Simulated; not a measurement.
Reaction (ligand exchange at a B–C bond): `BC1=CB1` + H₂Se → `B[SeH]` + `B1C=C1`

Program: an electronic-structure code. Geometries: PBE0-D4/def2-TZVP. ΔE: electronic, gas phase. CCSD(T)/CBS adds triple-zeta CCSD(T) − MP2 to the extrapolated MP2 energy (def2 sets, frozen cores). This one scheme is used for every species. DFT in def2-TZVPP. For Se outer-core shells are correlated without core-valence functions, which leaves a few kJ/mol of doubt a bond. Scalar relativity is left out up to krypton.

`BC1=CB1`:

Cartesian coordinates in Å:
```
B 0.851 0.898 0.403
C 0.156 0.209 -0.676
C -0.716 -0.711 -1.096
B -0.612 -0.682 0.344
H 0.375 1.894 0.859
H 1.906 0.479 0.776
H -1.086 -1.056 -2.047
H -0.875 -1.031 1.438
```

H₂Se:

Z-matrix (Å, degrees):
```
Se
H 1 1.467
H 1 1.467 2 91.2
```

`B[SeH]`:

```xyz
5

B    -0.064    0.357    0.524
Se   -0.684   -0.852   -0.801
H     1.049    0.775    0.500
H    -0.856    0.658    1.361
H     0.556   -0.939   -1.584
```

`B1C=C1`:

Cartesian coordinates in Å:
```
B 0.313 -0.323 0.790
C 0.210 0.709 -0.248
C -0.482 -0.429 -0.438
H 0.720 -0.743 1.817
H 0.386 1.651 -0.749
H -1.146 -0.866 -1.171
```

CCSD(T)/CBS gives -39.8 kJ/mol.

Problem. Another level gave -24.8 kJ/mol. Which?
A. B97M-V/def2-TZVPP
B. HF/def2-TZVPP
C. CAM-B3LYP-D4/def2-TZVPP
D. revPBE-D4/def2-TZVPP

Solution. D. revPBE-D4 -24.8, CAM-B3LYP-D4 -36.5, B97M-V -29.4, HF/def2-TZVPP -63.9 kJ/mol.

Problem. What do rigid-rotor, harmonic-oscillator terms from PBE0-D4/def2-TZVP frequencies (298.15 K, 1 bar) make of the CCSD(T)/CBS value? (An estimate is asked.)

Solution. Computed: ΔZPE = +9.2 kJ/mol, ΔH = -32.6 kJ/mol, ΔS = 2 J/(mol·K), ΔG = -33.2 kJ/mol.

Largest T1 diagnostic among the species: 0.013.

From BLYP to BHLYP (50 % exact exchange), in def2-TZVPP and without D4, ΔE moves by −12.6 kJ/mol. Leaving LDA and LC-ωPBE aside and taking each functional with its dispersion term where it has one, the values, not all of them listed here, spread over 20.7 kJ/mol, from BHLYP-D4 to PBE-D4. LDA lies +13.4 kJ/mol from PBE without D4.

CCSD(T)/CBS has its own doubt, a few kJ/mol and more with outer-core shells, so smaller differences from it don't rank the levels.

Wall-clock times of runs on species here (3 to 8 atoms): revPBE-D4/def2-TZVPP single point (4 runs), 0.45 to 1.4 s each; PBE0-D4/def2-TZVPP single point (4 runs), 0.56 to 1.8 s each; BHLYP-D4/def2-TZVPP single point (4 runs), 0.55 to 1.7 s each; B3LYP-D4/def2-TZVPP single point (4 runs), 0.81 to 2.5 s each; CCSD(T)/def2-TZVPP single point (4 runs), 1.4 to 20 s each; PBE0-D4/def2-TZVP vibrational analysis (4 runs), 4.5 to 62 s each. They ran on 2 threads of various AMD EPYC and Arm Neoverse processors (where recorded). Some hosts were shared, so the times are rough. The program was a development build.
